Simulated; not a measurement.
Program: an electronic-structure code. Geometries: PBE0-D4/def2-TZVP. ΔE: electronic, gas phase. CCSD(T)/CBS is the MP2 limit (def2-TZVPP, def2-QZVPP) plus CCSD(T) − MP2 in def2-TZVPP, frozen cores. DFT in def2-TZVPP. B3LYP here is the variant with VWN-RPA as its local correlation; programs differ in this. Each species was taken in one conformer, which may not be the lowest.

Consider the isomerisation: `N=C([SiH3])CN` → `C=N[SiH2]NC`.

| level | ΔE (kJ/mol) | difference from CCSD(T)/CBS |
| --- | --- | --- |
| PBE-D4 | -99.9 | 15.3 |
| r2SCAN-D4 | -112.0 | 3.2 |
| PBE0-D4 | -105.6 | 9.6 |
| ωB97M-V | -114.8 | 0.4 |
| B2PLYP | -120.1 | -4.9 |
| r2SCAN | -112.1 | 3.1 |
| PBE0 | -106.0 | 9.2 |
| B3LYP | -118.5 | -3.3 |
| MP2/def2-TZVPP | -119.5 | -4.3 |
| SCS-MP2/def2-TZVPP | -121.5 | -6.3 |
| CCSD(T)/def2-TZVPP | -113.0 | 2.2 |
| HF/def2-QZVPP | -136.9 | -21.7 |
| MP2/def2-QZVPP | -121.5 | -6.3 |
| SCS-MP2/def2-QZVPP | -123.4 | -8.2 |
| MP2/CBS(def2) | -121.8 | -6.6 |
| CCSD/CBS(def2) | -118.8 | -3.6 |
| CCSD(T)/CBS | -115.2 | 0 |

Largest T1 diagnostic among the species: 0.012.

In def2-TZVPP, CCSD(T) changes the Hartree–Fock value by +21.9 kJ/mol (the triples alone add +3.5 kJ/mol) and MP2 changes it by +15.4 kJ/mol. From PBE to PBE0 (25 % exact exchange), in def2-TZVPP and without D4, ΔE moves by −5.5 kJ/mol.

CCSD(T)/CBS has its own doubt, a few kJ/mol and more with outer-core shells, so smaller differences from it don't rank the levels.

Wall-clock times of runs on species here (13 atoms): PBE0-D4/def2-TZVPP single point (2 runs), 2.3 to 2.6 s each; B97M-V/def2-TZVPP single point, 6 s; MP2/def2-QZVPP single point (2 runs), 19 to 23 s each; CCSD(T)/def2-TZVPP single point (2 runs), 1.7 to 3.1 min each. They ran on 4 threads of Arm Neoverse V2 or Intel Xeon Platinum 8488C. The hosts were shared, and the program was a development build.
